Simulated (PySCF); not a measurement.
Predicted microwave data (PBE0/pcSseg-1 in PySCF (dipole) on a GFN2-xTB geometry, gas phase) for one isomer of C8H10N2:

```
Rotational constants : A = 2667, B = 781.4, C = 631.0 MHz
Dipole components    : |μa| = 1.31 D, |μb| = 1.70 D, |μc| = 0.44 D
Inertial defect      : -35.30 u·Å²
κ                    : -0.85
```

Question: Which structure is it? (One computed conformer of each.)
A. `[CH2:1]=[CH:2][CH2:3][n:4]1[cH:5][c:6]([CH:7]=[CH2:8])[cH:9][n:10]1` with C1–C2–C3–N4 -127°, C2–C3–N4–C5 63°, C5–C6–C7–C8 5°
B. `C(/C#N)=C(\C#N)C(C)(C)C`
C. `[CH2:1]=[CH:2][c:3]1[cH:4][cH:5][n:6][n:7]1[CH:8]1[CH2:9][CH2:10]1` with C1–C2–C3–C4 1°, N6–N7–C8–C9 -26°

Answer: A. It is C=CCn1cc(C=C)cn1, an asymmetric top, point group C1. The candidates at the same level (rigid rotor, commonest isotopes):

```tsv
SMILES	A (MHz)	B (MHz)	C (MHz)	μa (D)	μb (D)	μc (D)	Δ (u·Å²)	point group	rotor
C=Cc1ccnn1C1CC1	2078	1218	807.5	0.15	2.00	0.02	-32.40	C1	asymmetric top
C=CCn1cc(C=C)cn1	2667	781.4	631.0	1.31	1.70	0.44	-35.30	C1	asymmetric top
CC(C)(C)/C(C#N)=C\C#N	1794	1108	805.9	0.93	2.06	0.00	-110.61	Cs	asymmetric top
```

`C=Cc1ccnn1C1CC1` has B 56 % too high; `CC(C)(C)/C(C#N)=C\C#N` has B 42 % too high. No structure here is proved a minimum.

Run times: 3 timed runs behind this (PBE0/pcSseg-1 NMR shielding; inputs of 20 atoms) needed 39 to 48 s of wall time each, on one thread of Arm Neoverse V1 (where recorded). Some hosts were shared with other jobs.
